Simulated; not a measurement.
A set of 12 reactions (redistribution), with CCSD(T)/CBS values in kJ/mol:

```json
{"reaction": "`OB[Si](F)(F)Cl` + `CC(C)[SiH2]Cl` → `F[Si](F)(Cl)[SiH2]Cl` + `CC(C)BO`", "ΔE": "-5.4"}
{"reaction": "`F[Si](F)(F)[SiH3]` + `O[Si](F)(F)F` → `O[Si](F)(F)[SiH3]` + `F[Si](F)(F)F`", "ΔE": "4.6"}
{"reaction": "`C[N]=[Mo](=[O])([OH])[F]` + `C[O][Ga]([OH])[Cl]` → `C[N]=[Mo](=[O])([F])[O]C` + `[OH][Ga]([OH])[Cl]`", "ΔE": "-16.4"}
{"reaction": "`OC[SiH2][SiH3]` + `CC[BH][AlH2]` → `CC[SiH2][SiH3]` + `OC[BH][AlH2]`", "ΔE": "-12.8"}
{"reaction": "`CO[Si](C)(O)Cl` + `COB[SiH3]` → `CO[Si](O)([SiH3])Cl` + `CBOC`", "ΔE": "-11.0"}
{"reaction": "`O[SiH]([SiH3])[O][AlH2]` + `CS[SiH3]` → `[AlH2][S][SiH3]` + `CO[SiH](O)[SiH3]`", "ΔE": "77.9"}
{"reaction": "`NB(S)[SiH2][SiH3]` + `[SiH3]O[SiH3]` → `[SiH3][SiH2][SiH3]` + `NB(S)O[SiH3]`", "ΔE": "-21.0"}
{"reaction": "`[NH2][Zn][AlH][Cl]` + `BC` → `[BH2][Zn][NH2]` + `[CH3][AlH][Cl]`", "ΔE": "54.2"}
{"reaction": "`F[Si@H](Cl)[Si@@H](F)Cl` + `B[SiH2]O` → `O[SiH2][SiH](F)Cl` + `B[SiH](F)Cl`", "ΔE": "-11.1"}
{"reaction": "`C[CH2][Al]([SiH3])[Cl]` + `CSS[SiH3]` → `[CH3][Al]([SiH3])[Cl]` + `CCSS[SiH3]`", "ΔE": "-23.0"}
{"reaction": "`N[SiH]([SiH3])Cl` + `[OH][GeH]([F])[F]` → `N[SiH](F)Cl` + `[OH][GeH]([F])[SiH3]`", "ΔE": "-92.7"}
{"reaction": "`C[Se]B(C)F` + `NB(F)[SiH2]Cl` → `C[Se]B(F)F` + `CB(N)[SiH2]Cl`", "ΔE": "-2.4"}
```

Isolated molecules relaxed with PBE0-D4/def2-TZVP; ΔE leaves out vibrations. CCSD(T)/CBS is the MP2 limit (def2-TZVPP, def2-QZVPP) plus CCSD(T) − MP2 in def2-TZVPP, frozen cores. This one scheme is used for every species. DFT in def2-TZVPP. B3LYP here is the variant with VWN-RPA as its local correlation; programs differ in this. Elements past krypton have def2 core potentials. For Ga, Ge, Mo, Se outer-core shells are correlated without core-valence functions, which leaves a few kJ/mol of doubt a bond. Scalar relativity is left out up to krypton. Each species was taken in one conformer, which may not be the lowest.

Problem. Give the mean, mean absolute and largest difference (level minus CCSD(T)/CBS, kJ/mol) for: PBE-D4, PBE0-D4, B3LYP-D4, ωB97M-V, B2PLYP, r2SCAN, PBE0, HF/def2-TZVPP, SCS-MP2/def2-TZVPP, CCSD/def2-TZVPP, MP2/def2-QZVPP, SCS-MP2/def2-QZVPP, MP2/CBS(def2), CCSD/CBS(def2). (Estimate.)

Solution. The program gave:
```tsv
level	mean	mean absolute	largest
PBE-D4	-1.1	4.4	11.3
PBE0-D4	-0.8	3.9	-10.0
B3LYP-D4	0.2	1.4	-3.6
ωB97M-V	0.3	1.1	-2.5
B2PLYP	0.6	1.0	2.0
r2SCAN	-0.8	2.2	-7.1
PBE0	-0.7	4.1	-10.3
HF/def2-TZVPP	2.0	2.3	14.1
SCS-MP2/def2-TZVPP	1.3	2.2	6.3
CCSD/def2-TZVPP	0.7	1.1	3.9
MP2/def2-QZVPP	0.2	2.2	5.5
SCS-MP2/def2-QZVPP	1.2	2.0	7.2
MP2/CBS(def2)	-0.1	2.1	5.5
CCSD/CBS(def2)	0.3	0.7	-2.1
```

The largest T1 diagnostic in the set is 0.022, for `C[N]=[Mo](=[O])([OH])[F]` (customary mark 0.02).

CCSD(T)/CBS is a level of theory with its own doubt, and the functionals carry their triple-zeta basis error, so these figures describe this set and don't rank the functionals.

Wall times of runs on species here (5 to 14 atoms): PBE-D4/def2-TZVPP single point (48 runs), 0.85 to 12 s each on 2 to 8 threads, plus one NVIDIA H100 GPU for 3 of the runs; B3LYP-D4/def2-TZVPP single point (48 runs), 1.3 to 19 s each on 2 to 8 threads, plus one NVIDIA H100 GPU for 3 of the runs; wB97M-V/def2-TZVPP single point (48 runs), 3.6 to 30 s each on 2 to 8 threads, plus one NVIDIA H100 GPU for 3 of the runs; CCSD(T)/def2-QZVPP single point (2 runs), 6.5 to 18 s each on one NVIDIA H100 GPU, with 2 threads; PBE0-D4/def2-TZVP relaxation (48 runs), 5.5 s to 3.2 min each on 2 to 8 threads, plus one NVIDIA H100 GPU for 6 of the runs; CCSD(T)/def2-TZVPP single point (46 runs), 2.1 s to 9.8 min each on 2 to 8 threads, plus one NVIDIA H100 GPU for 7 of the runs. They ran on various AMD EPYC, Arm Neoverse and Intel Xeon processors (where recorded). Some hosts and some GPUs were shared, so the times are rough. The program was a development build.
